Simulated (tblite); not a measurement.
Compound: C₂H₁₀FNSi₂.
Atom-mapped SMILES: `[CH3:1][NH:2][C@H:3]([SiH3:4])[SiH2:5][F:6]` (hydrogens: H7, H8, H9 on C1; H10 on N2; H11 on C3; H12, H13, H14 on Si4; H15, H16 on Si5)

Cartesian coordinates in Å at the GFN2-xTB level; atoms count from 1:
```
atom  x, y, z in Å
C1    -1.751   -1.205    0.189
N2    -0.331   -1.032    0.415
C3     0.294    0.025   -0.389
Si4    2.165   -0.342   -0.266
Si5   -0.234    1.808    0.038
F6    -1.729    2.095   -0.509
H7    -1.908   -1.444   -0.863
H8    -2.103   -2.042    0.791
H9    -2.352   -0.318    0.433
H10   -0.163   -0.853    1.400
H11    0.000   -0.175   -1.427
H12    2.383   -1.731   -0.659
H13    2.914    0.573   -1.131
H14    2.593   -0.140    1.122
H15   -0.360    1.983    1.480
H16    0.574    2.810   -0.636
```

Computed values, GFN2-xTB/tblite, gas phase, harmonic and unscaled. This tight-binding method is rough: wavenumbers can miss measured ones by several per cent, in bad cases by 10 to 20. Modes of hydrogen on silicon can be 10 to 20 % off. One conformer, not necessarily the lowest.

Harmonic wavenumbers (cm⁻¹): 27.3, 78.5, 112.6, 130.4, 166.0, 195.4, 226.7, 290.2, 359.2, 494.8, 509.9, 552.8, 599.6, 666.4, 725.8, 754.6, 767.0, 781.7, 790.4, 796.9, 834.4, 855.1, 981.5, 1085.6, 1096.2, 1134.9, 1153.7, 1265.4, 1404.5, 1421.4, 1489.3, 1497.6, 2235.9, 2248.2, 2297.4, 2308.6, 2357.9, 2884.5, 2893.6, 3002.8, 3009.5, 3356.9.

A = 2671, B = 1547, C = 1054 MHz; mass 123.034 u (most abundant isotopes); point group C1, symmetry number 1.

Q: What is the zero-point energy?

A: ½Σν̃ = 24921 cm⁻¹ = 298.11 kJ/mol.

Q: What is S at 350 K and 1 bar for an ideal gas of classical rigid rotors and harmonic oscillators?

A: Translation 172.21, rotation 122.05, vibration 147.17: S = 441.4 J/(mol K).

Q: And Cp and H(350 K) − H(0)?

A: Cp = 175.13 J/(mol K), of which vibrations give 141.87 (their classical limit is 42 R = 349.2); H(350 K) − H(0) = 37.66 kJ/mol without the zero-point energy, 26.02 from vibrations.

Q: What must be added to the electronic energy to get the Gibbs energy at 350 K and 1 bar?

A: ZPE + [H(350 K) − H(0)] − T·S = 298.11 + 37.66 − 154.50 = 181.27 kJ/mol.

Q: Blend soft modes into free rotors: weight 1/[1 + (100 cm⁻¹/ν̃)⁴] for the oscillator and the rest for a rotor with moment μB/(μ + B), μ = h/(8π²ν), B = 10⁻⁴⁴ kg m². What vibrational entropy results?

A: 134.03 J/(mol K) in place of 147.17, which changes −T·S at 350 K by +4.60 kJ/mol.

Hindered rotation and anharmonicity are outside this model. Other conformers, if any are populated, would add a mixing term that is left out. The structure is chiral; the term R ln 2 for an equal mix with its mirror image is left out.

On Arm Neoverse N1, one thread, no GPU, shared host with 64 logical CPUs at a one-minute load of 31, this took 0.79 s. The figure is for the frequency step alone.
